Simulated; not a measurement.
Reactions of `BC1(C)CC1`.

Computed with an electronic-structure code on PBE0-D4/def2-TZVP structures; ΔE is electronic, products minus reactants. CCSD(T)/CBS adds triple-zeta CCSD(T) − MP2 to the extrapolated MP2 energy (def2 sets, frozen cores). This one scheme is used for every species. Functionals use def2-TZVPP. Each species was taken in one conformer, which may not be the lowest. Close contacts that the SMILES don't draw, and that count in the energies: S···B 2.14 Å in `BC(=N)CS`.

```
                                                 reaction  CCSD(T)/CBS(def2) (kJ/mol)
            `BC1(C)CC1` + `N=CCS` → `BC(=N)CS` + `CC1CC1`                           ?
    `BC1(C)CC1` + `N[SiH]1CN1` → `BN[SiH]1CN1` + `CC1CC1`                        -111
        `BC1(C)CC1` + `N[SiH2]F` → `BN[SiH2]F` + `CC1CC1`                        -105
`BC1(C)CC1` + `CCN[SiH2]Cl` → `BN(CC)[SiH2]Cl` + `CC1CC1`                        -111
          `BC1(C)CC1` + `CS[Si]S` → `CS[Si]SC` + `BC1CC1`                           ?
        `BC1(C)CC1` + `[AlH3]` → `B[C]1([AlH2])CC1` + CH₄                         -51
        `BC1(C)CC1` + dimethylamine → `CN(C)C` + `BC1CC1`                          19
```

(1) Fill in the missing values. (Estimate.)

Largest T1 diagnostic: 0.015, for `CS[Si]SC`.

Answers

(1) Computed: `BC1(C)CC1` + `N=CCS` → `BC(=N)CS` + `CC1CC1`: +14.8 kJ/mol; `BC1(C)CC1` + `CS[Si]S` → `CS[Si]SC` + `BC1CC1`: +39.1 kJ/mol.

Wall-clock times of runs on species here (4 to 15 atoms): PBE0-D4/def2-TZVPP single point (18 runs), 0.25 to 3.7 s each on 2 to 4 threads, plus one NVIDIA H100 GPU for one of the runs; PBE0-D4/def2-TZVP vibrational analysis (11 runs), 1.7 s to 3.2 min each on 2 to 4 threads. They ran on various AMD EPYC, Arm Neoverse and Intel Xeon processors (where recorded). Some hosts and some GPUs were shared, so the times are rough. The program was a development build.
